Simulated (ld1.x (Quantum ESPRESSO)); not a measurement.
## rubidium (Rb): PAW pseudisation with LDA (PZ), scalar-relativistic reference atom.

The input file (ld1.x (Quantum ESPRESSO) 7.5):

```
&input
   title='Rb', zed=37., rel=1, dft='PZ', iswitch=3,
   config='[Kr] 4d0 5s0.5 5p0.5',
   nld=3, rlderiv=4.95, eminld=-4.0, emaxld=5.0, deld=0.02
 /
 &inputp
   pseudotype=3, lpaw=.true., tm=.true., lloc=-1, rcloc=1.80,
   nlcc=.false.,
   which_augfun='PSQ', rmatch_augfun_nc=.true.,
   file_pseudopw='Rb.UPF', file_wfcaegen='ae.wfc', file_wfcncgen='nc.wfc', file_beta='beta', file_chi='chi', file_wfcusgen='us.wfc'
 /
6
4S  1  0   2.00   0.00  1.90  2.30  0.0
5S  2  0   0.50   0.00  1.90  2.30  0.0
4P  2  1   6.00   0.00  2.30  2.60  0.0
5P  3  1   0.50   0.00  2.30  2.60  0.0
4D  3  2   0.00   0.00  3.40  4.55  0.0
4D  3  2   0.00   0.55  3.40  4.55  0.0
 &test
   configts(1)='4s2 4p6 4d0 5s0.5 5p0.5'
 /
```

Command:

```bash
ld1.x < Rb.in > Rb.out
```

Output (shortened: banner, matrices, multipoles, cross overlaps and the repeated all-electron block are left out):

```
Program LD1 v.7.5
     --------------------------- All-electron run ----------------------------

     Rb
     scalar relativistic calculation

     atomic number is 37.00
     dft =PZ   lsd =0 sic =0 latt =0  beta=0.20 tr2=1.0E-14
     Exchange-correlation= PZ
                           (   1   1   0   0   0   0   0)
     mesh =1219 r(mesh) = 100.89517 a.u. xmin = -7.00 dx = 0.01250
     1 Ry =  13.60569312 eV, c = 137.03599908

     n l     nl                  e(Ry)          e(Ha)          e(eV)
     1 0     1S 1( 2.00)     -1103.2780      -551.6390    -15010.8622
     2 0     2S 1( 2.00)      -147.4562       -73.7281     -2006.2432
     2 1     2P 1( 6.00)      -130.8431       -65.4216     -1780.2117
     3 0     3S 1( 2.00)       -21.8847       -10.9424      -297.7569
     3 1     3P 1( 6.00)       -16.5576        -8.2788      -225.2770
     4 0     4S 1( 2.00)        -2.4047        -1.2024       -32.7180
     4 1     4P 1( 6.00)        -1.2324        -0.6162       -16.7677
     3 2     3D 1(10.00)        -7.7152        -3.8576      -104.9708
     4 2     4D 1( 0.00)        -0.0283        -0.0142        -0.3851
     5 0     5S 1( 0.50)        -0.2009        -0.1005        -2.7335
     5 1     5P 1( 0.50)        -0.0820        -0.0410        -1.1160

     final scf error:  5.9E-15 reached in  29 iterations

     Etot =   -5955.229638 Ry,   -2977.614819 Ha,  -81025.026925 eV

     Ekin =    6097.154460 Ry,    3048.577230 Ha,   82956.012500 eV
     Encl =  -14357.500735 Ry,   -7178.750368 Ha, -195343.749020 eV
     Eh   =    2499.197734 Ry,    1249.598867 Ha,   34003.317426 eV
     Exc  =    -194.081096 Ry,     -97.040548 Ha,   -2640.607831 eV

     normalization and overlap integrals

     s(1S/1S) =  1.000000  <r> =   0.0403  <r2> =    0.0022  r(max) =   0.0264
     s(2S/2S) =  1.000000  <r> =   0.1781  <r2> =    0.0374  r(max) =   0.1498
     s(2P/2P) =  1.000000  <r> =   0.1552  <r2> =    0.0295  r(max) =   0.1196
     s(3S/3S) =  1.000000  <r> =   0.5116  <r2> =    0.3008  r(max) =   0.4500
     s(3P/3P) =  1.000000  <r> =   0.5195  <r2> =    0.3156  r(max) =   0.4444
     s(4S/4S) =  1.000000  <r> =   1.4524  <r2> =    2.4096  r(max) =   1.2543
     s(4P/4P) =  1.000000  <r> =   1.7244  <r2> =    3.4590  r(max) =   1.4213
     s(3D/3D) =  1.000000  <r> =   0.5257  <r2> =    0.3388  r(max) =   0.3922
     s(4D/4D) =  1.000000  <r> =   7.4529  <r2> =   71.5275  r(max) =   5.8362
     s(5S/5S) =  1.000000  <r> =   5.0556  <r2> =   29.4435  r(max) =   4.1644
     s(5P/5P) =  1.000000  <r> =   7.3229  <r2> =   61.7070  r(max) =   6.1354

     ------------------------ End of All-electron run ------------------------

     --------------------- Generating PAW atomic setup --------------------

      Generating local potential from pseudized AE potential:
      Matching radius rcloc =   1.8000

      Local pseudo, rcloc= 1.802 Estimated cut-off energy=     7.59 Ry

      Computing core charge for PAW:

       r > 0.93 : true rho core
       r < 0.93 : rho core = a sin(br)/r    a=  13.96  b=   2.91

      Integrated core pseudo-charge :   5.75
      Wfc-us  4S rcutus= 2.314  Estimated cut-off energy=    10.08 Ry
      Wfc-us  5S rcutus= 2.314  Estimated cut-off energy=    20.36 Ry
      Wfc-us  4P rcutus= 2.622  Estimated cut-off energy=    12.15 Ry
      Wfc-us  5P rcutus= 2.622  Estimated cut-off energy=    22.11 Ry
      Wfc-us  4D rcutus= 4.545  Estimated cut-off energy=     5.33 Ry
      Wfc-us  4D rcutus= 4.545  Estimated cut-off energy=    10.31 Ry

     Required augmentation: PSQ   radius:    4.550000
      Problem with multipole  6  2:  6  2 l3=  4     -0.0000389

     Q pseudized with Bessel functions
     Expected ecutrho=      94.7381 due to l1=  0   l2=  2

     Estimated PAW energy = -232.561818 Ryd

     ------------------- End of pseudopotential generation -------------------

     Computing logarithmic derivative in   4.93006
     Computing logarithmic derivative in   4.93006
     Computing the partial wave expansion
     R is outside the sphere for l=    0 j= 0.00
     R is outside the sphere for l=    0 j= 0.00
     R is outside the sphere for l=    1 j= 0.00
     R is outside the sphere for l=    1 j= 0.00
     R is outside the sphere for l=    2 j= 0.00
     R is outside the sphere for l=    2 j= 0.00

     ---------------------- Testing the pseudopotential ----------------------

     Rb
     scalar relativistic calculation

     atomic number is 37.00   valence charge is  9.00
     dft = SLA  PZ   NOGX NOGC   lsd =0 sic =0 latt =0  beta=0.20 tr2=1.0E-14
     mesh =1219 r(mesh) = 100.89517 xmin = -7.00 dx = 0.01250

     n l     nl             e AE (Ry)        e PS (Ry)    De AE-PS (Ry)
     1 0     4S   1( 2.00)       -2.40473       -2.40472       -0.00001
     2 1     4P   1( 6.00)       -1.23240       -1.23240       -0.00001
     3 2     4D   1( 0.00)       -0.02830       -0.02830       -0.00000
     2 0     5S   1( 0.50)       -0.20091       -0.20090       -0.00000
     3 1     5P   1( 0.50)       -0.08203       -0.08202       -0.00000

     eps = 4.8E-15  iter =  4

     Etot =   -5955.229638 Ry,   -2977.614819 Ha,  -81025.026925 eV
     Etotps =  -232.561816 Ry,    -116.280908 Ha,   -3164.164703 eV

     Ekin =      76.540220 Ry,      38.270110 Ha,    1041.382750 eV
     Encl =    -153.243092 Ry,     -76.621546 Ha,   -2084.978477 eV
     Ehrt =      38.222168 Ry,      19.111084 Ha,     520.039091 eV
     Ecxc =    -194.081113 Ry,     -97.040557 Ha,   -2640.608067 eV

     ---------------------- End of pseudopotential test ----------------------
```

The ghost test of this file was not conclusive. Its overlap operator is not positive definite in a basis up to 400 Ry (lowest eigenvalue p -0.25, d -11.50), so the file is unfit for use: the generalised eigenproblem breaks down once the basis is large enough, and its test numbers describe a broken file.

Generation and configuration tests took about 3.7 s on one core of a shared server CPU.

Transferability test of the new file with ld1.x, input:

```
&input
   title='Rb', zed=37., rel=1, dft='PZ', iswitch=2,
   config='[Kr] 4d0 5s0.5 5p0.5'
 /
 &test
   file_pseudo='Rb.UPF', nconf=10,
   configts(1)='4s2 4p6 4d0 5s0.5 5p0.5',
   configts(2)='4s2 4p6 4d0 5s1 5p0',
   configts(3)='4s2 4p6 4d0 5s0 5p0',
   configts(4)='4s2 4p6 4d0 5s0.5 5p0',
   configts(5)='4s1 4p6 4d0 5s1 5p0',
   configts(6)='4s2 4p6 4d0 5s0 5p1',
   configts(7)='4s2 4p6 4d0.5 5s0.5 5p0',
   configts(8)='4s2 4p5 4d0 5s1 5p0',
   configts(9)='4s2 4p6 4d0 5s0.5 5p0.5', lsdts(9)=1,
   configts(10)='4s2 4p6 4d0 5s1 5p0', lsdts(10)=1
 /
```

```bash
ld1.x < Rb.test.in > Rb.test.out
```

Pseudopotential blocks of its output, shortened (energy terms left out; the distinct warnings before each block abridged to one line each):

```
     ---------------------- Testing the pseudopotential ----------------------

     n l     nl             e AE (Ry)        e PS (Ry)    De AE-PS (Ry)
     1 0     4S   1( 2.00)       -2.40473       -2.40472       -0.00001
     2 1     4P   1( 6.00)       -1.23240       -1.23240       -0.00001
     3 2     4D   1( 0.00)       -0.02830       -0.02830       -0.00000
     2 0     5S   1( 0.50)       -0.20091       -0.20090       -0.00000
     3 1     5P   1( 0.50)       -0.08203       -0.08202       -0.00000

     eps = 4.8E-15  iter =  4

     Etot =   -5955.229638 Ry,   -2977.614819 Ha,  -81025.026925 eV
     Etotps =  -232.561816 Ry,    -116.280908 Ha,   -3164.164703 eV

     ---------------------- End of pseudopotential test ----------------------

          ---------------------- Testing the pseudopotential ----------------------

     n l     nl             e AE (Ry)        e PS (Ry)    De AE-PS (Ry)
     1 0     4S   1( 2.00)       -2.34944       -2.34943       -0.00001
     2 1     4P   1( 6.00)       -1.17825       -1.17825       -0.00000
     3 2     4D   1( 0.00)       -0.00189       -0.00166       -0.00023
     2 0     5S   1( 1.00)       -0.17385       -0.17385       -0.00000
     3 1     5P   1( 0.00)       -0.05767       -0.05767       -0.00000

     eps = 8.7E-15  iter =  8

     Etot =   -5955.288193 Ry,   -2977.644097 Ha,  -81025.823618 eV
     Etotps =  -232.620375 Ry,    -116.310188 Ha,   -3164.961438 eV
     dEtot_ae =      -0.058556 Ry
     dEtot_ps =      -0.058559 Ry,   Delta E=       0.000003 Ry

     ---------------------- End of pseudopotential test ----------------------

          ---------------------- Testing the pseudopotential ----------------------

     n l     nl             e AE (Ry)        e PS (Ry)    De AE-PS (Ry)
     1 0     4S   1( 2.00)       -2.77710       -2.77695       -0.00015
     2 1     4P   1( 6.00)       -1.60172       -1.60165       -0.00007
     3 2     4D   1( 0.00)       -0.27829       -0.25731       -0.02098  !
     2 0     5S   1( 0.00)       -0.44245       -0.44245       -0.00000
     3 1     5P   1( 0.00)       -0.25726       -0.25727        0.00001

     eps = 1.4E-15  iter =  9

     Etot =   -5954.973836 Ry,   -2977.486918 Ha,  -81021.546568 eV
     Etotps =  -232.306008 Ry,    -116.153004 Ha,   -3160.684253 eV
     dEtot_ae =       0.255802 Ry
     dEtot_ps =       0.255808 Ry,   Delta E=      -0.000007 Ry

     ---------------------- End of pseudopotential test ----------------------

          ---------------------- Testing the pseudopotential ----------------------

     n l     nl             e AE (Ry)        e PS (Ry)    De AE-PS (Ry)
     1 0     4S   1( 2.00)       -2.54956       -2.54950       -0.00006
     2 1     4P   1( 6.00)       -1.37686       -1.37684       -0.00002
     3 2     4D   1( 0.00)       -0.13033       -0.12886       -0.00147
     2 0     5S   1( 0.50)       -0.31542       -0.31542       -0.00000
     3 1     5P   1( 0.00)       -0.17061       -0.17060       -0.00000

     eps = 7.5E-15  iter =  7

     Etot =   -5955.166259 Ry,   -2977.583130 Ha,  -81024.164621 eV
     Etotps =  -232.498430 Ry,    -116.249215 Ha,   -3163.302294 eV
     dEtot_ae =       0.063378 Ry
     dEtot_ps =       0.063386 Ry,   Delta E=      -0.000008 Ry

     ---------------------- End of pseudopotential test ----------------------

          Warning: n=3, l=2 expected 0 nodes, found 1
     ---------------------- Testing the pseudopotential ----------------------

     n l     nl             e AE (Ry)        e PS (Ry)    De AE-PS (Ry)
     1 0     4S   1( 1.00)       -3.23405       -3.22993       -0.00412
     2 1     4P   1( 6.00)       -2.00901       -2.00786       -0.00115
     3 2     4D   1( 0.00)       -0.51138       -0.64686        0.13548  !
     2 0     5S   1( 1.00)       -0.61519       -0.61502       -0.00017
     3 1     5P   1( 0.00)       -0.40101       -0.40055       -0.00047

     eps = 3.1E-15  iter = 11

     Etot =   -5952.507297 Ry,   -2976.253648 Ha,  -80987.987589 eV
     Etotps =  -229.841161 Ry,    -114.920580 Ha,   -3127.148302 eV
     dEtot_ae =       2.722341 Ry
     dEtot_ps =       2.720655 Ry,   Delta E=       0.001686 Ry

     ---------------------- End of pseudopotential test ----------------------

          ---------------------- Testing the pseudopotential ----------------------

     n l     nl             e AE (Ry)        e PS (Ry)    De AE-PS (Ry)
     1 0     4S   1( 2.00)       -2.45732       -2.45731       -0.00001
     2 1     4P   1( 6.00)       -1.28372       -1.28370       -0.00002
     3 2     4D   1( 0.00)       -0.05017       -0.04970       -0.00046
     2 0     5S   1( 0.00)       -0.22397       -0.22397       -0.00000
     3 1     5P   1( 1.00)       -0.10072       -0.10072       -0.00000

     eps = 9.4E-15  iter =  7

     Etot =   -5955.169095 Ry,   -2977.584547 Ha,  -81024.203200 eV
     Etotps =  -232.501277 Ry,    -116.250638 Ha,   -3163.341024 eV
     dEtot_ae =       0.060543 Ry
     dEtot_ps =       0.060539 Ry,   Delta E=       0.000003 Ry

     ---------------------- End of pseudopotential test ----------------------

          ---------------------- Testing the pseudopotential ----------------------

     n l     nl             e AE (Ry)        e PS (Ry)    De AE-PS (Ry)
     1 0     4S   1( 2.00)       -2.40097       -2.40027       -0.00069
     2 1     4P   1( 6.00)       -1.22929       -1.22869       -0.00061
     3 2     4D   1( 0.50)       -0.03177       -0.03168       -0.00010
     2 0     5S   1( 0.50)       -0.20227       -0.20211       -0.00016
     3 1     5P   1( 0.00)       -0.08383       -0.08376       -0.00007

     eps = 6.4E-15  iter = 11

     Etot =   -5955.203163 Ry,   -2977.601581 Ha,  -81024.666716 eV
     Etotps =  -232.535314 Ry,    -116.267657 Ha,   -3163.804127 eV
     dEtot_ae =       0.026475 Ry
     dEtot_ps =       0.026502 Ry,   Delta E=      -0.000027 Ry

     ---------------------- End of pseudopotential test ----------------------

          ---------------------- Testing the pseudopotential ----------------------

     n l     nl             e AE (Ry)        e PS (Ry)    De AE-PS (Ry)
     1 0     4S   1( 2.00)       -3.17987       -3.17857       -0.00130
     2 1     4P   1( 5.00)       -1.96503       -1.96470       -0.00033
     3 2     4D   1( 0.00)       -0.49552       -0.49552        0.00000
     2 0     5S   1( 1.00)       -0.60974       -0.60971       -0.00003
     3 1     5P   1( 0.00)       -0.39834       -0.39827       -0.00007

     eps = 5.0E-15  iter = 11

     Etot =   -5953.727235 Ry,   -2976.863618 Ha,  -81004.585703 eV
     Etotps =  -231.059210 Ry,    -115.529605 Ha,   -3143.720699 eV
     dEtot_ae =       1.502402 Ry
     dEtot_ps =       1.502607 Ry,   Delta E=      -0.000204 Ry

     ---------------------- End of pseudopotential test ----------------------

          ---------------------- Testing the pseudopotential ----------------------

     n l     nl             e AE (Ry)        e PS (Ry)    De AE-PS (Ry)
     1 0     4S   1( 1.00)       -2.40063       -2.40064        0.00000
     2 1     4P   1( 3.00)       -1.22911       -1.22910       -0.00001
     3 2     4D   1( 0.00)       -0.03464       -0.03460       -0.00004
     2 0     5S   1( 0.50)       -0.21176       -0.21176       -0.00000
     3 1     5P   1( 0.50)       -0.09035       -0.09035       -0.00000
     1 0     4S   2( 1.00)       -2.39854       -2.39853       -0.00001
     2 1     4P   2( 3.00)       -1.22548       -1.22548       -0.00000
     3 2     4D   2( 0.00)       -0.00786       -0.00780       -0.00006
     2 0     5S   2( 0.00)       -0.17224       -0.17224       -0.00000
     3 1     5P   2( 0.00)       -0.05625       -0.05625       -0.00000

     eps = 3.0E-16  iter =  8

     Etot =   -5955.236995 Ry,   -2977.618497 Ha,  -81025.127027 eV
     Etotps =  -232.569175 Ry,    -116.284587 Ha,   -3164.264823 eV
     dEtot_ae =      -0.007357 Ry
     dEtot_ps =      -0.007359 Ry,   Delta E=       0.000001 Ry

     ---------------------- End of pseudopotential test ----------------------

          ---------------------- Testing the pseudopotential ----------------------

     n l     nl             e AE (Ry)        e PS (Ry)    De AE-PS (Ry)
     1 0     4S   1( 1.00)       -2.34651       -2.34650       -0.00000
     2 1     4P   1( 3.00)       -1.17655       -1.17655       -0.00000
     3 2     4D   1( 0.00)       -0.00817       -0.00769       -0.00048
     2 0     5S   1( 1.00)       -0.18700       -0.18699       -0.00000
     3 1     5P   1( 0.00)       -0.06603       -0.06603       -0.00000
     1 0     4S   2( 1.00)       -2.34386       -2.34386        0.00000
     2 1     4P   2( 3.00)       -1.17147       -1.17148        0.00000
     3 2     4D   2( 0.00)        0.00000        0.00000        0.00000
     2 0     5S   2( 0.00)       -0.14309       -0.14309       -0.00000
     3 1     5P   2( 0.00)       -0.03413       -0.03413        0.00000

     eps = 1.5E-15  iter = 18

     Etot =   -5955.297409 Ry,   -2977.648705 Ha,  -81025.949006 eV
     Etotps =  -232.629589 Ry,    -116.314794 Ha,   -3165.086796 eV
     dEtot_ae =      -0.067772 Ry
     dEtot_ps =      -0.067773 Ry,   Delta E=       0.000001 Ry

     ---------------------- End of pseudopotential test ----------------------
```
